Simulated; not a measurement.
Reaction (ligand exchange at a B–C bond): `CBC(C)F` + `NC=[Se]` → `CBNC=[Se]` + `CCF`

Gas-phase electronic energies from the program, PBE0-D4/def2-TZVP geometries. CBS: MP2 limit from def2 TZ/QZ plus the TZ coupled-cluster correction, frozen cores. Functionals use def2-TZVPP. B3LYP here is the variant with VWN-RPA as its local correlation; programs differ in this. For Se outer-core shells are correlated without core-valence functions, which leaves a few kJ/mol of doubt a bond. Scalar relativity is left out up to krypton. Each species was taken in one conformer, which may not be the lowest.

`CBC(C)F`:

```xyz
13

C    -0.972    1.441    1.002
B    -0.572   -0.021    0.682
C     0.791   -0.416    0.021
C     0.640   -1.141   -1.305
F     1.639    0.683   -0.172
H    -1.651    1.543    1.850
H    -1.544    1.778    0.121
H    -0.126    2.123    1.098
H    -1.328   -0.932    0.894
H     1.314   -1.085    0.725
H     0.124   -0.515   -2.037
H     0.064   -2.058   -1.171
H     1.621   -1.400   -1.708
```

`NC=[Se]`:

```xyz
6

N    -0.513   -0.417    0.341
C     0.311    0.345   -0.369
Se    1.966    0.808    0.091
H    -1.439   -0.640    0.019
H    -0.204   -0.785    1.228
H    -0.121    0.689   -1.309
```

`CBNC=[Se]`:

Z-matrix (Å, degrees):
```
C
B 1 1.557
H 1 1.096 2 109.1
H 1 1.090 2 117.1 3 -123.2
H 1 1.096 2 108.9 3 114.0
N 2 1.428 1 124.7 3 124.8
H 2 1.197 1 120.7 3 -55.4
C 6 1.354 2 128.0 1 -0.1
H 6 1.013 2 119.2 1 179.8
Se 8 1.768 6 125.5 2 179.9
H 8 1.086 6 114.0 2 -0.1
```

`CCF`:

```xyz
8

C    -0.730    0.187   -0.154
C     0.693   -0.229    0.096
F     1.245    0.545    1.105
H    -1.162   -0.425   -0.950
H    -0.779    1.234   -0.461
H    -1.335    0.059    0.745
H     1.314   -0.097   -0.795
H     0.756   -1.274    0.415
```

```json
{"level": "PBE-D4", "ΔE (kJ/mol)": "-113.1", "difference from CCSD(T)/CBS": "8.7"}
{"level": "r2SCAN-D4", "ΔE (kJ/mol)": "-113.3", "difference from CCSD(T)/CBS": "8.5"}
{"level": "B3LYP-D4", "ΔE (kJ/mol)": "-118.0", "difference from CCSD(T)/CBS": "3.8"}
{"level": "ωB97X-V", "ΔE (kJ/mol)": "-112.2", "difference from CCSD(T)/CBS": "9.6"}
{"level": "PBE", "ΔE (kJ/mol)": "-112.9", "difference from CCSD(T)/CBS": "8.9"}
{"level": "r2SCAN", "ΔE (kJ/mol)": "-113.2", "difference from CCSD(T)/CBS": "8.6"}
{"level": "PBE0", "ΔE (kJ/mol)": "-114.5", "difference from CCSD(T)/CBS": "7.3"}
{"level": "B3LYP", "ΔE (kJ/mol)": "-117.7", "difference from CCSD(T)/CBS": "4.1"}
{"level": "HF/def2-TZVPP", "ΔE (kJ/mol)": "-120.0", "difference from CCSD(T)/CBS": "1.8"}
{"level": "MP2/def2-TZVPP", "ΔE (kJ/mol)": "-126.4", "difference from CCSD(T)/CBS": "-4.6"}
{"level": "SCS-MP2/def2-TZVPP", "ΔE (kJ/mol)": "-125.9", "difference from CCSD(T)/CBS": "-4.1"}
{"level": "CCSD/def2-TZVPP", "ΔE (kJ/mol)": "-122.9", "difference from CCSD(T)/CBS": "-1.1"}
{"level": "CCSD(T)/def2-TZVPP", "ΔE (kJ/mol)": "-124.6", "difference from CCSD(T)/CBS": "-2.8"}
{"level": "HF/def2-QZVPP", "ΔE (kJ/mol)": "-120.1", "difference from CCSD(T)/CBS": "1.7"}
{"level": "SCS-MP2/def2-QZVPP", "ΔE (kJ/mol)": "-124.5", "difference from CCSD(T)/CBS": "-2.7"}
{"level": "CCSD/CBS(def2)", "ΔE (kJ/mol)": "-120.2", "difference from CCSD(T)/CBS": "1.6"}
{"level": "CCSD(T)/CBS", "ΔE (kJ/mol)": "-121.8", "difference from CCSD(T)/CBS": "0"}
```

Largest T1 diagnostic among the species: 0.017.

In def2-TZVPP, CCSD(T) changes the Hartree–Fock value by −4.5 kJ/mol (the triples alone add −1.6 kJ/mol) and MP2 changes it by −6.3 kJ/mol.

CCSD(T)/CBS has its own doubt, a few kJ/mol and more with outer-core shells, so smaller differences from it don't rank the levels.

Wall-clock times of runs on species here (6 to 13 atoms): PBE-D4/def2-TZVPP single point (4 runs), 1.6 to 2.6 s each; B3LYP-D4/def2-TZVPP single point (4 runs), 2 to 4.6 s each; r2SCAN-D4/def2-TZVPP single point (4 runs), 3 to 4.9 s each; PBE0-D4/def2-TZVP relaxation (4 runs), 9.5 to 37 s each; MP2/def2-QZVPP single point (4 runs), 10 to 31 s each; CCSD(T)/def2-TZVPP single point (4 runs), 9.5 s to 3.7 min each. They ran on 2 to 4 threads of Arm Neoverse V1 or Arm Neoverse V2 (where recorded). Some hosts were shared, so the times are rough. The program was a development build.
